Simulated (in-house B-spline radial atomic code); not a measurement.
Ionisation energies with and without relativity, with size and susceptibility from the Dirac run. Dirac energy differences include first-order Breit, QED and recoil terms. NIST's values go from ground level to ground level; the uncertainty of those that are theory runs from under 0.1 % in few-electron ions to several per cent in heavy many-electron ones. Computed with an all-electron radial atomic-structure program (B-spline basis): non-relativistic Hartree-Fock and Dirac-Hartree-Fock, averages of the configuration (point nuclei without relativity, finite nuclei with it).

For ions that NIST doesn't list, the configuration is carried over from the isoelectronic series.

| ion | configuration | configuration after | ionisation non-relativistic (eV) | ionisation Dirac Breit and QED (eV) | tabulated value (eV) | tabulated kind | radius at density 0.001 (bohr) | diamagnetic susceptibility (10⁻⁶ cm³/mol) |
| --- | --- | --- | --- | --- | --- | --- | --- | --- |
| K+ | [Ne] 3s2 3p6 | [Ne] 3s2 3p5 | 30.64 | 30.62 | 31.625 | measured | 3.296 | -15.427 |
| Kr+ | [Ar] 3d10 4s2 4p5 | [Ar] 3d10 4s2 4p4 | 24.14 | 24.15 | 24.35984 | measured | 3.73 | -25.059 |
| Zr+ | [Kr] 4d2 5s1 | [Kr] 4d2 | 11.65 | 11.92 | 13.13 | measured | 4.513 | -36.404 |
| Ru+ | [Kr] 4d7 | [Kr] 4d6 | 16.49 | 16.17 | 16.76 | semi-empirical | 3.762 | -29.274 |
| At+ | [Xe] 4f14 5d10 6s2 6p4 | [Xe] 4f14 5d10 6s2 6p3 | 17.77 | 18.10 | 17.88 | semi-empirical | 4.343 | -50.983 |
| Fm+ | [Rn] 5f12 7s1 | [Rn] 5f12 | 9.68 | 11.53 | 12.4 | semi-empirical | 4.42 | -53.799 |
| Rg+ | [Rn] 5f14 6d9 7s1 | [Rn] 5f14 6d7 7s2 | - | - | - | - | 4.053 | -54.282 |
| Fl+ | [Rn] 5f14 6d10 7s2 7p1 | [Rn] 5f14 6d10 7s2 | 12.16 | 12.98 | - | - | 4.28 | -59.21 |

Timing: 31 timed runs behind this took 0.03 to 3.8 s of wall time each (median 0.88 s), on one thread (processor not recorded).
